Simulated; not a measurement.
`C#[C][Zr]([F])([Cl])[Cl]` + `[NH2][In]([Cl])[Cl]` → `[NH2][Zr]([F])([Cl])[Cl]` + `C#[C][In]([Cl])[Cl]` at 400 K and 1 bar (redistribution).

Gas-phase electronic energies from the program, PBE0-D4/def2-TZVP geometries. CBS: MP2 limit from def2 TZ/QZ plus the TZ coupled-cluster correction, frozen cores. Elements past krypton have def2 core potentials. For In, Zr outer-core shells are correlated without core-valence functions, which leaves a few kJ/mol of doubt a bond. Each species was taken in one conformer, which may not be the lowest.

| species | CCSD(T)/CBS energy (Eh) | H − E (kJ/mol) | S (J/(mol·K)) |
| --- | --- | --- | --- |
| `C#[C][Zr]([F])([Cl])[Cl]` | -1143.22758 | 97.2 | 439.5 |
| `[NH2][In]([Cl])[Cl]` | -1165.39137 | 101.2 | 384.8 |
| `[NH2][Zr]([F])([Cl])[Cl]` | -1122.52613 | 111.7 | 420.6 |
| `C#[C][In]([Cl])[Cl]` | -1186.11436 | 85.7 | 400.3 |

H − E and S are ideal-gas, rigid-rotor, harmonic terms from PBE0-D4/def2-TZVP, for one conformer and one mirror image of each species. 1 Eh = 2625.50 kJ/mol, R = 8.31446 J/(mol·K).

Problem. By hand: ΔE, ΔH, ΔS and ΔG.

Solution. ΔE = (-1122.52613) + (-1186.11436) − (-1143.22758) − (-1165.39137) = -0.02154 Eh = -56.6 kJ/mol. Δ(H − E) = 111.7 + 85.7 − 97.2 − 101.2 = -1.0, so ΔH = -57.6 kJ/mol. ΔS = 420.6 + 400.3 − 439.5 − 384.8 = -3.4 J/(mol·K). ΔG = -57.6 − 400 × (-3.4)/1000 = -56.2 kJ/mol.

Problem. By hand: the equilibrium constant, and the temperature at which ΔG would vanish if ΔH and ΔS stayed fixed.

Solution. log₁₀ K = −ΔG/(RT ln 10) = 7.3. ΔG = 0 at ΔH/ΔS = 16941 K, far beyond where these terms or the molecules hold.

The number of gas molecules stays the same, so ΔS is small and ΔH decides. A doubt of 5 kJ/mol in ΔE shifts log₁₀ K by 0.7 here. Other conformers and mirror images would add mixing entropy, several J/(mol·K) or more a flexible species. These are equilibria of isolated gas molecules and say nothing of rates. Largest T1 diagnostic: 0.016 (customary marks: 0.02 for closed shells, 0.045 for open ones).

Wall-clock times of runs on species here (6 to 7 atoms): PBE0-D4/def2-TZVP relaxation (4 runs), 23 to 40 s each; PBE0-D4/def2-TZVP vibrational analysis (4 runs), 61 s to 2.7 min each. They ran on 2 to 4 threads of Arm Neoverse V1 or Arm Neoverse V2 (where recorded). Some hosts were shared with other jobs. The program was a development build.
